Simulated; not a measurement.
PBE against PBE0 for [H9Si4]+, multiplicity 1. Each level is taken at its own relaxed geometries (where no basis is named, def2-TZVP; DFT functionals carry a dispersion term only where D3 is named).

The structure compared is the lowest at PBE0 among those that both levels reach and that pass the checks made (modes over 15 cm⁻¹, clear bonding, no singlet with degenerate open orbitals and, where defined, T1 under 0.022 for singlets or 0.03 for open shells and <S²> within 0.1 of the pure value). Its geometry at PBE0:

```xyz
13

Si    -0.6567     2.2697    -0.0432
Si    -0.0207     0.0012     0.0550
Si     2.2405    -0.5593     0.4109
Si    -1.5972    -1.7101    -0.3267
H     -0.4950     2.5034    -1.5043
H      0.3084     3.0513     0.7602
H     -2.0625     2.3898     0.3986
H      3.0842     0.5538    -0.0756
H      2.5102    -1.8627    -0.2338
H      2.2280    -0.6535     1.8968
H     -1.1083    -2.9388     0.3364
H     -1.5070    -1.7954    -1.8103
H     -2.9240    -1.2495     0.1357
```
Charge +1, spin multiplicity 1.

```tsv
quantity	PBE	PBE0	PBE − PBE0
mean Si–H bond (Å)	1.492	1.482	+0.010
mean Si–Si bond (Å)	2.361	2.357	+0.003
highest mode (cm⁻¹)	2221	2285	-64
harmonic zero-point energy (kcal/mol)	44.99	46.61	-1.62
```

The ab initio and DFT runs are restricted. Only some starts were tried; other isomers or loose complexes may lie lower. Modes are matched by rank, not by symmetry. 

PBE0 is itself an approximate functional, so these are differences between two approximations. Differences are taken before rounding.
Bonds are judged by distance (1.2 times the sum of covalent radii, 1.32 for bridging hydrogen, 1.5 where pieces are held stiffly; atoms across a flat four-ring of two O, N, S or halogen bridges, and doubly bridged s-block atoms, are not joined).
